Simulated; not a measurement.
Reactions of CH$_{9}$BSSi$_{2}$ (`[SiH3]BCS[SiH3]`).

Computed with an electronic-structure code on PBE0-D4/def2-TZVP structures; ΔE is electronic, products minus reactants. CCSD(T)/CBS is the MP2 limit (def2-TZVPP, def2-QZVPP) plus CCSD(T) − MP2 in def2-TZVPP, frozen cores. Elements past krypton have def2 core potentials. For Ga, Ge, Sb outer-core shells are correlated without core-valence functions, which leaves a few kJ/mol of doubt a bond. Scalar relativity is left out up to krypton. Each species was taken in one conformer, which may not be the lowest.

Task: Order these by ΔE at CCSD(T)/CBS, lowest first. (An estimate is asked.)
A. `[SiH3]BCS[SiH3]` + `C#CC(=C)O` → `OBCS[SiH3]` + `C#CC(=C)[SiH3]`
B. `[SiH3]BCS[SiH3]` + `[NH2][SbH][OH]` → `[NH2][SbH][SiH3]` + `OBCS[SiH3]`
C. `[SiH3]BCS[SiH3]` + `N=C=CN` → `N=C=CNB[SiH3]` + `CS[SiH3]`
D. `[SiH3]BCS[SiH3]` + `O=CSS` → `O=CSB[SiH3]` + `[SiH3]SCS`
E. `[SiH3]BCS[SiH3]` + `[OH][GeH2][O][SiH3]` → `[SiH3][O][GeH2][SiH3]` + `OBCS[SiH3]`
F. `[SiH3]BCS[SiH3]` + `[NH2][GaH][OH]` → `[NH2][GaH][BH][SiH3]` + `OCS[SiH3]`

Result: A (-231.4 kJ/mol), B (-170.0 kJ/mol), C (-155.6 kJ/mol), E (-134.5 kJ/mol), D (-75.2 kJ/mol), F (+154.4 kJ/mol).

Largest T1 diagnostic: 0.017, for `O=CSB[SiH3]`.

Wall-clock times of runs on species here (6 to 14 atoms): PBE0-D4/def2-TZVPP single point (17 runs), 1.1 to 6 s each; CCSD(T)/def2-TZVPP single point (17 runs), 16 s to 17 min each. They ran on 2 to 4 threads of various AMD EPYC, Arm Neoverse and Intel Xeon processors (where recorded). Some hosts were shared with other jobs. The program was a development build.
